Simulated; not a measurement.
Reactions of CH₆OSiSn (`[OH][SnH]1[CH2][SiH2]1`).

Isolated molecules relaxed with PBE0-D4/def2-TZVP; ΔE leaves out vibrations. CCSD(T)/CBS adds triple-zeta CCSD(T) − MP2 to the extrapolated MP2 energy (def2 sets, frozen cores). This one scheme is used for every species, atoms too. For atomizations the MP2-based limit and the directly extrapolated one differ by several kJ/mol either way, and by 10 to 25 for some Ge, Se and Sn compounds, so smaller differences from it don't rank the levels. DFT in def2-TZVPP. B3LYP here is the variant with VWN-RPA as its local correlation; programs differ in this. No spin–orbit coupling; open shells (•) take unrestricted orbitals. Spin–orbit coupling would lower the free atoms: a little for C, O, Si; strongly for Sn. def2 core potentials past Kr. For Sn outer-core shells are correlated without core-valence functions, so the limit isn't a true one: a few kJ/mol of doubt a bond, and 10 to 20 or more in all where bonds break to atoms. One conformer a species, not always the lowest.

| reaction | CCSD(T)/CBS(def2) (kJ/mol) |
| --- | --- |
| `[OH][SnH]1[CH2][SiH2]1` + H₂ → `[CH2]1[SiH2][SnH2]1` + H₂O | ? |
| `[OH][SnH]1[CH2][SiH2]1` → `[SnH3][CH]1O[SiH2]1` | 72 |
| `[OH][SnH]1[CH2][SiH2]1` → C• + 6 H• + O• + Si• + Sn• | 3142 |
| `[OH][SnH]1[CH2][SiH2]1` → `O[SiH]1[CH2][SnH2]1` | -77 |

Problem. Fill in the missing values. (An estimate is asked.)

Solution. The calculation gave: `[OH][SnH]1[CH2][SiH2]1` + H₂ → `[CH2]1[SiH2][SnH2]1` + H₂O: -12.6 kJ/mol.

Largest T1 diagnostic: 0.015, for `[SnH3][CH]1O[SiH2]1`.

Wall-clock times of runs on species here (2 to 10 atoms): PBE0-D4/def2-TZVPP single point (6 runs), 0.05 to 3 s each; PBE0-D4/def2-TZVP relaxation (6 runs), 0.15 to 51 s each; PBE0-D4/def2-TZVP vibrational analysis (5 runs), 0.15 s to 2.2 min each; CCSD(T)/def2-TZVPP single point (6 runs), 0.1 s to 2.6 min each. They ran on 2 to 4 threads of Arm Neoverse V1 or Intel Xeon Platinum 8488C (where recorded). Some hosts were shared with other jobs. The program was a development build.
